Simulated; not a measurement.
Reactions of C$_{3}$H$_{5}$AlCl$_{2}$, SMILES `C=C[CH2][Al]([Cl])[Cl]`.

Computed with an electronic-structure code on PBE0-D4/def2-TZVP structures; ΔE is electronic, products minus reactants. CCSD(T)/CBS is the MP2 limit (def2-TZVPP, def2-QZVPP) plus CCSD(T) − MP2 in def2-TZVPP, frozen cores. This one scheme is used for every species. Each species was taken in one conformer, which may not be the lowest.

Order these by ΔE at CCSD(T)/CBS, lowest first. (Best estimate.)
A. `C=C[CH2][Al]([Cl])[Cl]` + `O=CO` → `C=CCOC=O` + `[Cl][AlH][Cl]`
B. `C=C[CH2][Al]([Cl])[Cl]` + `BO` → `B[O][Al]([Cl])[Cl]` + `C=CC`
C. `C=C[CH2][Al]([Cl])[Cl]` + `N=C=O` → `O=C=[N][Al]([Cl])[Cl]` + `C=CC`
D. `C=C[CH2][Al]([Cl])[Cl]` + `BN` → `BNCC=C` + `[Cl][AlH][Cl]`
E. `C=C[CH2][Al]([Cl])[Cl]` + `CCNC` → `CC[N](C)[Al]([Cl])[Cl]` + `C=CC`
F. `C=C[CH2][Al]([Cl])[Cl]` + `N[SiH2]S` → `C=CN[SiH2]S` + `[CH3][Al]([Cl])[Cl]`

C (-133.4 kJ/mol), B (-123.4 kJ/mol), E (-88.7 kJ/mol), F (-0.2 kJ/mol), D (+68.9 kJ/mol), A (+81.6 kJ/mol).

Largest T1 diagnostic: 0.018, for `N=C=O`.

Wall times of runs on species here: PBE0-D4/def2-TZVP vibrational analysis (15 runs), 9 s to 5 min each. They ran on 2 to 4 threads of various AMD EPYC and Arm Neoverse processors (where recorded). Some shared hosts; development build.
